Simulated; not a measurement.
Reactions of CH₃BrOSi (`O=C[SiH2]Br`).

Program: an electronic-structure code. Geometries: PBE0-D4/def2-TZVP. ΔE: electronic, gas phase. CBS: MP2 limit from def2 TZ/QZ plus the TZ coupled-cluster correction, frozen cores. This one scheme is used for every species. DFT in def2-TZVPP. B3LYP here is the variant with VWN-RPA as its local correlation; programs differ in this. For Br outer-core shells are correlated without core-valence functions, which leaves a few kJ/mol of doubt a bond. Scalar relativity is left out up to krypton. One conformer a species, not always the lowest.

```csv
reaction,B3LYP-D4 (kcal/mol),B2PLYP (kcal/mol),PBE-D4 (kcal/mol),r2SCAN-D4 (kcal/mol)
`O=C[SiH2]Br` + `NC(F)[SiH3]` → `O=CNC(F)[SiH3]` + `[SiH3]Br`,-14.5,-14.5,-14.6,-15.9
`O=C[SiH2]Br` + `C=N` → `C=N[SiH2]Br` + `C=O`,-13.8,-14.2,-11.4,-13.3
`O=C[SiH2]Br` + CH₃NH₂ → `CNC=O` + `[SiH3]Br`,-20.9,-20.8,-21.4,-22.6
`O=C[SiH2]Br` + CH₃SH → `O=C[SiH2]CS` + HBr,21.4,22.8,20.8,22.0
`O=C[SiH2]Br` + H–F → `O=C[SiH2]F` + HBr,-9.4,-10.0,-6.3,-8.6
`O=C[SiH2]Br` + NH₃ → `N[SiH2]C=O` + HBr,9.5,9.8,11.1,10.3
```

(1) Give the CCSD(T)/CBS values in the same order. (Estimate.)

Largest T1 diagnostic: 0.015, for `C=O`.

## Answers

(1) The calculation gave: -12.9, -13.8, -18.5, 21.8, -7.6, 10.6 kcal/mol.

Wall-clock times of runs on species here (2 to 12 atoms): PBE-D4/def2-TZVPP single point (16 runs), 0.2 to 3.3 s each; PBE0-D4/def2-TZVP vibrational analysis (14 runs), 1.2 s to 2.5 min each. They ran on 2 to 4 threads of various AMD EPYC, Arm Neoverse and Intel Xeon processors (where recorded). Some hosts were shared, so the times are rough. The program was a development build.
